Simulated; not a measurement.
Hs3+, configuration [Rn] 5f14 6d4 6f1 (not the ground configuration). All-electron calculation, non-relativistic Kohn-Sham, exchange-only LDA, spin-polarised, spherical densities, point nucleus; open shells are filled with parallel spins first (spin-orbit coupling, left out, can overturn this in heavy ions); relativity is left out, which matters for an element this heavy. Program: a radial shooting solver on a logarithmic mesh with Libxc functionals.

Normalised radial functions P(r) = r R(r), r in bohr:

```
   r/bohr * 6d down, o 6f up (the largest magnitude, 0.878, reaches the edge; | marks zero, & curves that meet)
 0.002742                             &
 0.003217                             &
 0.003776                             &
 0.004431                             &
 0.005199                             &
 0.006102                             &
  0.00716                             &
  0.00847                             &
  0.00994                             &
  0.01166                             &
  0.01369                             &
  0.01606                             o*
  0.01885                             o*
  0.02212                             o*
  0.02617                             o *
  0.03071                             o  *
  0.03604                             o  *
  0.04229                             o   *
  0.04963                             o    *
  0.05824                             |o    *
  0.06834                             |o     *
  0.08085                             |o    *
  0.09487                             | o  *
   0.1113                             | o*
   0.1307                             *  o
   0.1533                         *   |  o
   0.1799                      *      |  o
   0.2111                    *        |  o
   0.2498                     *       | o
   0.2931                         *   |o
    0.344                            o| *
   0.4037                          o  |        *
   0.4737                        o    |            *
   0.5559                        o    |            *
   0.6523                        o    |       *
   0.7717                         o   *
   0.9056                   *        o|
    1.063          *                  |o
    1.247    *                        |    o
    1.463  *                          |       o
    1.717   *                         |          o
    2.015       *                     |             o
    2.384             *               |               o
    2.798                  *          |                o
    3.283                      *      |                o
    3.853                          *  |               o
    4.521                            *|            o
    5.306                            *|         o
    6.226                             *      o
    7.365                             *   o
    8.643                             * o
    10.14                             *o
     11.9                             &
```

6d down (empty): eigenvalue -34.677 eV, 3 radial nodes at r = 0.129, 0.325, 0.768 bohr, <r> = 1.73 bohr, 90 % of the charge inside 2.54 bohr. 6f up: eigenvalue -12.732 eV, 2 radial nodes at r = 0.309, 0.982 bohr, <r> = 3.57 bohr, 90 % of the charge inside 5.38 bohr.

Run time: the run behind this needed 0.27 s (wall time) on one thread (processor not recorded).
